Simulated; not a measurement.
**Four-centre ligand exchange**

Start structure (CH10N2Si, closed shell), relaxed at PBE0-D4/def2-TZVP:

```
14
angstrom
Si -0.7234 0.3785 0.9863
H 0.6738 0.0308 1.3477
H -0.8704 1.1914 -0.2470
H -1.5709 -0.8486 0.9143
N -1.2256 1.4557 2.2563
H 0.5702 -1.9955 -0.6945
N 0.2854 -1.0968 -1.0626
C 1.4024 -0.4003 -1.6768
H -2.1021 1.9454 2.1642
H -1.0860 1.1793 3.2159
H -0.4545 -1.2671 -1.7317
H 2.1659 -0.2111 -0.9194
H 1.0617 0.5716 -2.0398
H 1.8733 -0.9331 -2.5129
```

The step: SiNH₅ ([NH2][SiH3]) + CH₅N ([CH3][NH2]) → CH₈N₂Si ([CH3][NH][SiH2][NH2]) + H₂; bonds formed: Si1–N7, H2–H6; bonds broken: Si1–H2, H6–N7. Computed with an electronic-structure code (basis: def2-TZVPP and def2-QZVPP); correlated methods freeze the cores. Extrapolation: Hartree–Fock as exp(−7.88 √X), correlation as X^−2.97. Energies below are by CCSD(T) at an estimated basis limit (MP2 extrapolated from triple and quadruple zeta, plus CCSD(T) − MP2 in triple zeta).

Question: What are the electronic barrier and the energy of the step, from the start structure to the end structure? (To be estimated.)

Answer: Computed: Barrier 1.552 eV; step energy -0.390 eV (downhill); reverse barrier, their difference, 1.942 eV. Barrier and step energy count from the start structure, the reverse barrier from the end structure.

The saddle point: One imaginary mode of 1334i cm⁻¹.
```
  pair  start (Å)  saddle (Å)  end (Å)
Si1–N7       2.72        1.86     1.71
 H2–H6       2.88        1.13     0.75
Si1–H2       1.48        1.91     4.13
 H6–N7       1.01        1.22     2.66
```

Zero-point energy (harmonic, PBE0-D4): ZPE is 3.179 eV at the start and 3.078 eV at the saddle, so the barrier goes from 1.552 to 1.452 eV.

T1 diagnostic: at most 0.011.

Labels in which every atom is bracketed show which atoms are joined, not bond orders.

For scale, one of the runs: CCSD(T)/def2-TZVPP, 275 basis functions, launched by `dft run in.yaml --threads 8 --pin off --events-out ev --progress --plain --max-ram 19148MiB`. Hardware: 8 CPU threads of an Arm Neoverse V1, shared host. Wall time 99 s; peak host memory 7.6 GiB.
